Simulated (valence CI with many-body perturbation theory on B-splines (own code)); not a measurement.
The numbers below are computed, except where a source is named.
**Ladder of approximations for Ra⁴⁹⁺**

Level of theory: valence CI with perturbative core correlation (CI+MBPT): three valence electrons over a frozen Dirac-Fock core [Kr], radial functions for each j: 9 s, 9 p, 10 d, 8 f, 5 g, 3 h, 1 i, with the one-electron correlation potential Σ1, the two-electron term Σ2, the three-electron term Σ3, Breit, model QED; selected CI, second order for the rest (own B-spline code, finite nucleus).

No measured spectrum was set against this ion. As an estimate, large intervals hold to a few tenths of a per cent, small ones and those within an open d or f shell to about a per cent. Only levels of the ground parity were solved; by the run's estimate the other parity begins above the list, which can be wrong where configurations are misplaced.

Each rung adds one term. CI alone is the Dirac-Coulomb CI over the frozen core; QED comes last and gives the full result, which names the levels. Energies are above (4d3/2^3) J=3/2 on the same rung, in cm⁻¹.

Levels are named by their leading jj configuration (3d3/2^4 stands for four electrons in 3d with j = 3/2), which in mixed levels can hold well under half, so a name can repeat and another be missing. Letters in brackets count levels of one name in rising energy.

| Level | CI alone | + Σ1 | + Σ2 | + Σ3 | + Breit | Full |
| --- | --- | --- | --- | --- | --- | --- |
| (4d3/2^2 4d5/2) J=5/2 [a] | 345370 | 346568 | 347264 | 347387 | 340458 | 341396 |
| (4d3/2^2 4d5/2) J=3/2 | 367890 | 369078 | 368873 | 369411 | 362936 | 363866 |
| (4d3/2^2 4d5/2) J=9/2 | 393334 | 394555 | 392122 | 392120 | 383204 | 384140 |
| (4d3/2^2 4d5/2) J=7/2 | 392305 | 393531 | 391955 | 391759 | 383477 | 384424 |
| (4d3/2^2 4d5/2) J=1/2 | 391043 | 392236 | 391491 | 392035 | 385261 | 386195 |
| (4d3/2^2 4d5/2) J=5/2 [b] | 487036 | 488264 | 486036 | 485607 | 478769 | 479728 |
| (4d3/2 4d5/2^2) J=7/2 [a] | 727052 | 729437 | 730534 | 730609 | 716573 | 718445 |
| (4d3/2 4d5/2^2) J=9/2 | 750684 | 753093 | 752804 | 752955 | 737686 | 739568 |
| (4d3/2 4d5/2^2) J=3/2 [a] | 763680 | 766062 | 767516 | 767355 | 754307 | 756182 |
| (4d3/2 4d5/2^2) J=1/2 | 776478 | 778866 | 779562 | 780019 | 766654 | 768532 |
| (4d3/2 4d5/2^2) J=5/2 [a] | 781385 | 783758 | 782892 | 782446 | 769085 | 770948 |
| (4d3/2 4d5/2^2) J=11/2 | 792795 | 795222 | 792418 | 792398 | 776057 | 777937 |
| (4d3/2 4d5/2^2) J=5/2 [b] | 822028 | 824449 | 822865 | 822262 | 808254 | 810143 |
| (4d3/2 4d5/2^2) J=7/2 [b] | 824456 | 826864 | 824203 | 823847 | 809199 | 811072 |
| (4d3/2 4d5/2^2) J=3/2 [b] | 900286 | 902696 | 903264 | 902498 | 889610 | 891501 |
| (4d5/2^3) J=9/2 | 1129810 | 1133400 | 1134770 | 1134610 | 1113180 | 1116000 |
| (4d5/2^3) J=3/2 | 1180140 | 1183710 | 1184740 | 1184440 | 1164560 | 1167370 |
| (4d5/2^3) J=5/2 | 1219500 | 1223050 | 1226000 | 1225120 | 1205480 | 1208280 |

How does the ionisation energy move along the ladder, and which term matters most?

CI alone 2730.2, + Σ1 2733.3, + Σ2 2735.1, + Σ3 2735.1, + Breit 2732.8, + QED 2733.0 eV. The largest step is Σ1, 3.1 eV. NIST lists 2731 ± 4 eV (theoretical).

Cost: the calculation behind this took 48 s (wall time) on one thread of Arm Neoverse V2. The host was shared with other jobs.
